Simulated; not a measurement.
Values are calculated unless marked as measured or tabulated.
Fm XLVII, configuration [Kr] 4d10 4f8.

Code: a radial shooting solver on a logarithmic mesh with Libxc functionals. Model: scalar-relativistic Kohn-Sham, PBE, spin-unpolarised, spherical densities, point nucleus.

Energy parts (eV):
| part | energy |
|---|---|
| total | -909723.07 |
| kinetic | 1125479.43 |
| electron-nucleus | -2241050.98 |
| Hartree | 218626.06 |
| exchange-correlation | -12777.58 |

Orbitals (lengths in bohr, moments of r in powers of bohr; r(max) is where P^2 peaks):
| orbital | occ. | eigenvalue (eV) | <1/r> | <r> | r(max) |
|---|---|---|---|---|---|
| 1s | 2 | -144967.8 | 145.0 | 0.01196 | 0.006887 |
| 2s | 2 | -29588.65 | 34.18 | 0.05019 | 0.04214 |
| 2p | 6 | -24103.87 | 26.92 | 0.04810 | 0.03707 |
| 3s | 2 | -9079.261 | 12.51 | 0.1295 | 0.1199 |
| 3p | 6 | -7582.585 | 10.51 | 0.1357 | 0.1250 |
| 3d | 10 | -6472.546 | 9.641 | 0.1239 | 0.1026 |
| 4s | 2 | -3700.680 | 5.664 | 0.2707 | 0.2620 |
| 4p | 6 | -3190.943 | 4.904 | 0.2918 | 0.2824 |
| 4d | 10 | -2757.761 | 4.487 | 0.2955 | 0.2815 |
| 4f | 8 | -2347.113 | 4.197 | 0.2759 | 0.2347 |

The highest occupied level is 4f at -2347.1 eV. The density falls to 0.001 e/bohr^3 at r = 0.89 bohr. Summed over all electrons, <r^2> = 2.806 bohr^2, which gives a Langevin (diamagnetic) susceptibility term of -2.22 x 10^-6 cm^3/mol. For comparison, the ionisation energy in NIST's Atomic Spectra Database is 2300 eV (theoretical). In exact Kohn-Sham theory the highest level is minus the ionisation energy, but local and semilocal functionals leave it too shallow, through self-interaction and a potential that decays too fast; potentials with the right tail come closer.

Beside tabulated values, note that spin-unpolarised runs miss the spin-polarisation part of the exchange energy of open shells, and scalar-relativistic runs lack spin-orbit coupling.

Run time: the run behind this took 0.12 s (wall time) on one thread (processor not recorded).
